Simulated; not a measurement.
Intended: F₃Sb (SMILES [F][Sb]([F])[F]), singlet, at a GFN2-xTB geometry (core potentials on Sb), HF/def2-SVP.

Here is a job for the program.
Input:
```yaml
crystal:
  periodic: [false, false, false]
  atoms:
    - {symbol: Sb, position_ang: [0.00179571, -0.00268353, 0.40263206]}
    - {symbol: F, position_ang: [-1.26106459, -0.92708194, -0.76113086]}
    - {symbol: F, position_ang: [-0.18179938, 1.56028347, -0.74936608]}
    - {symbol: F, position_ang: [1.43268829, -0.61799484, -0.77108473]}
basis:
  gaussian:
    orbitals: def2-SVP
hamiltonian:
  xc: hf
magnetization: {spin_polarized: true, initial_magnetization: 2}
```

The log (banner, timings and long lists left out):

```
Functional definition: HF
712 factors; integrals over basis functions are off by at most 1.9e-4 eV
mean field evaluation 1: about -14612.9827 eV, gradient 3.1e1 eV
mean field evaluation 2: about -14613.1506 eV, gradient 3.2e1 eV
mean field evaluation 4: about -14617.4943 eV, gradient 2.4e0 eV
mean field evaluation 8: about -14617.5910 eV, gradient 2.9e-1 eV
mean field evaluation 16: about -14617.5914 eV, gradient 5.2e-1 eV
mean field evaluation 32: about -14617.5951 eV, gradient 5.6e-3 eV
mean field evaluation 64: about -14617.5943 eV, gradient 5.3e-2 eV
mean field evaluation 96: about -14617.5943 eV, gradient 1.5e-2 eV
mean field evaluation 128: about -14617.5945 eV, gradient 3.2e-3 eV
mean field evaluation 160: about -14617.5944 eV, gradient 2.3e-3 eV
mean field evaluation 192: about -14617.5832 eV, gradient 3.6e-1 eV
mean field evaluation 224: about -14617.5942 eV, gradient 1.9e-6 eV
mean field evaluation 256: about -14617.5920 eV, gradient 1.8e-1 eV
mean field evaluation 288: about -14616.3942 eV, gradient 8.8e-1 eV
mean field evaluation 320: about -14617.5747 eV, gradient 1.3e0 eV
mean field -14617.59505720 eV, -537.1867101903 hartree, gradient 6.1e-6 eV, S^2 2.025889; 5 other end points of the search recorded, 0 dependent functions left out
reference -14617.59505720 eV, -537.1867101903 hartree; 26, 24 occupied and 42, 44 virtual orbitals, 712 factors
Total energy: -14617.59505720 eV, -537.1867101903 hartree
```

Question: What went wrong, and how is it mended?

Answer: 2 unpaired electrons were typed, another state of the same parity. The run ends without an error, but with the wrong result: -537.18671 Eh against -537.38071 Eh for the correct input (121.7 kcal/mol). Signs: <S^2> 2.03 in place of 0.00. Mend: 0.
```diff
   xc: hf
-magnetization: {spin_polarized: true, initial_magnetization: 2}
```
